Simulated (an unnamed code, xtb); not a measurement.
One start, two levels: C2H11NSi2 (intended: SMILES NCC[SiH2][SiH3]), all coordinates scaled by 1.20.

```xyz
16

N      0.8267    -0.9430     2.3325
C     -0.6872    -0.4117     1.6269
C     -0.9254    -1.1418    -0.0417
Si     0.6163    -0.4208    -1.5203
Si     0.3579     2.2179    -1.9200
H      0.9647    -0.3506     3.4300
H      0.7290    -2.1662     2.5968
H     -1.7016    -0.7810     2.4128
H     -0.7006     0.9198     1.5440
H     -0.8651    -2.4711     0.0316
H     -2.1300    -0.8040    -0.5004
H      2.2362    -0.7734    -0.9162
H      0.3759    -1.2567    -3.0550
H      1.5295     2.7454    -3.1291
H     -1.2765     2.5641    -2.4872
H      0.6499     3.0731    -0.4046
```
Charge 0, spin multiplicity 1.

With GFN2-xTB (xtb 6.7.1) the first stationary point (minimum) lies 894.6 kJ/mol below the start; the intended bonds are there; point group C1.

Q: What does B3LYP (VWN5)/def2-TZVP, restricted as run in the unnamed code give from the same start?

A: The same connectivity: the first stationary point (minimum) lies 886.4 kJ/mol below the start; the intended bonds are there; point group C1.
Distances (Å): N1–C2 1.465, N1–H6 1.013, N1–H7 1.014, C2–C3 1.530, C2–H8 1.100, C2–H9 1.094, C3–Si4 1.901, C3–H10 1.097, C3–H11 1.094, Si4–Si5 2.354, Si4–H12 1.484, Si4–H13 1.491, Si5–H14 1.486, Si5–H15 1.488 (the first ones only); angles (°): C2–N1–H6 111.4, C2–N1–H7 111.0, H6–N1–H7 107.3, N1–C2–C3 110.4, N1–C2–H8 113.5, N1–C2–H9 107.3, C3–C2–H8 109.7, C3–C2–H9 109.4, H8–C2–H9 106.4, C2–C3–Si4 114.5, C2–C3–H10 110.0, C2–C3–H11 109.8, Si4–C3–H10 107.6, Si4–C3–H11 108.7 (the first ones only). B3LYP (VWN5): Another start of this set ends 41.54 kJ/mol lower at this level ([SiH3]CCN[SiH3]; C1). Bonds are judged by distance (1.2 times the sum of covalent radii, 1.32 for bridging hydrogen, 1.5 where pieces are held stiffly; atoms across a flat four-ring of two O, N, S or halogen bridges, and doubly bridged s-block atoms, are not joined).
